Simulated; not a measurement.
Reactions of C3H5BO (`C#CBCO`).

Computed with an electronic-structure code on PBE0-D4/def2-TZVP structures; ΔE is electronic, products minus reactants. CCSD(T)/CBS is the MP2 limit (def2-TZVPP, def2-QZVPP) plus CCSD(T) − MP2 in def2-TZVPP, frozen cores. This one scheme is used for every species, atoms too. DFT in def2-TZVPP. No spin–orbit coupling; open shells (•) take unrestricted orbitals. Spin–orbit coupling would lower the free atoms: a little for B, C, O. For Br, Ge outer-core shells are correlated without core-valence functions, so the limit isn't a true one: a few kJ/mol of doubt a bond, and 10 to 20 or more in all where bonds break to atoms. Scalar relativity is left out up to krypton. Each species was taken in one conformer, which may not be the lowest. Close contacts that the SMILES don't draw, and that count in the energies: O···B 1.68 Å in `BCO`.

```csv
reaction,CCSD(T)/CBS(def2) (kJ/mol)
`C#CBCO` → B• + 3 C• + 5 H• + O•,?
`C#CBCO` + `N=CO` → `C#COC=N` + `BCO`,177
`C#CBCO` + `F[SiH2]NP` → `C#CBP` + `OCN[SiH2]F`,-5
`C#CBCO` + `CC1=CC1C` → `CBCO` + `C#CC1C=C1C`,25
`C#CBCO` + `C[CH2][ZnH]` → `C#C[BH][ZnH]` + `CCCO`,20
`C#CBCO` + NH₃ → `C#CBN` + CH₃OH,-131
`C#CBCO` + `[NH2][GeH3]` → `OC[NH][GeH3]` + `BC#C`,49
`C#CBCO` + H₂O → `C#CBO` + CH₃OH,-129
`C#CBCO` + HBr → `OCBBr` + acetylene,?
`C#CBCO` + H₂ → `BCO` + acetylene,?
```

Fill in the missing values. (Estimate.)

Computed: `C#CBCO` → B• + 3 C• + 5 H• + O•: +4122.9 kJ/mol; `C#CBCO` + HBr → `OCBBr` + acetylene: -38.0 kJ/mol; `C#CBCO` + H₂ → `BCO` + acetylene: +41.7 kJ/mol.

Largest T1 diagnostic: 0.017, for `C#CBP`.

Wall-clock times of runs on species here (2 to 13 atoms): PBE0-D4/def2-TZVPP single point (25 runs), 0.05 to 4 s each; PBE0-D4/def2-TZVP relaxation (25 runs), 0.15 to 55 s each; MP2/def2-QZVPP single point (16 runs), 9 s to 19 min each; PBE0-D4/def2-TZVP vibrational analysis (21 runs), 0.15 s to 4.8 min each. They ran on 2 to 4 threads of various AMD EPYC and Arm Neoverse processors (where recorded). Some hosts were shared with other jobs. The program was a development build.
